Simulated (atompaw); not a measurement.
Lr (Z = 103): PAW (atompaw) pseudisation with LDA (PW92), scalar-relativistic reference atom.

Lr (Z = 103), PAW, made with atompaw 4.2.0.5 (LDA (PW92), scalar-relativistic). Core [Xe] 4f14 5d10, reference 5f14 6s2 6p6 6d0 7s2 7p1. Waves: 6s (bound): rc 2.00 bohr; 7s (bound): rc 3.00 bohr; 6p (bound): rc 1.65 bohr; 7p (bound): rc 3.00 bohr; 6d (bound, empty): rc 3.00 bohr; 6d channel at 0.1 Ry: rc 3.00 bohr; 5f (bound): rc 1.35 bohr; 5f channel at 2.75 Ry: rc 1.35 bohr. Local part: troulliermartins scheme with l = 4 at 0 Ry, radius 2.60 bohr. Core correction: smooth core density matched at 2.30 bohr. Augmentation charge: sinc compensation charge, radius 2.50 bohr; PAW radius 3.00 bohr; waves and projectors: custom polynom2 7 10 vanderbiltortho.

All-electron outer shells of the reference configuration (LDA (PW92), scalar-relativistic, ld1.x):

| shell | level (eV) | outermost node (bohr) | outermost maximum (bohr) |
| --- | --- | --- | --- |
| 5p | -321.82 | 0.34 | 0.58 |
| 5d | -160.58 | 0.36 | 0.64 |
| 6s | -74.00 | 0.62 | 1.07 |
| 6p | -32.62 | 0.72 | 1.32 |
| 5f | -14.47 | 0.35 | 0.76 |
| 7s | -6.81 | 1.40 | 2.79 |
| 6d | -3.21 | 0.86 | 2.02 |
| 7p | -1.99 | 1.84 | 4.22 |

Calculated quality:

```json
{
  "Ghost test": "no extra level below or beside the all-electron valence levels (s, p, d, f tested) (spherical-Bessel basis up to 400 Ry, 20 bohr box)",
  "Lowest eigenvalue of the overlap operator": "0.31 (s channel)",
  "Overlap eigenvalues printed by atompaw (projector basis)": "0.199, 0.321, 0.409, 0.905, 25.6, 253, 307, 1.67e+04",
  "Share of each valence orbital outside the PAW sphere": "6s 0 %, 7s 55 %, 6p 1 %, 7p 90 %, 6d 36 %, 5f 0 %"
}
```

Generation and tests took about 21 s on one core of a shared server CPU.
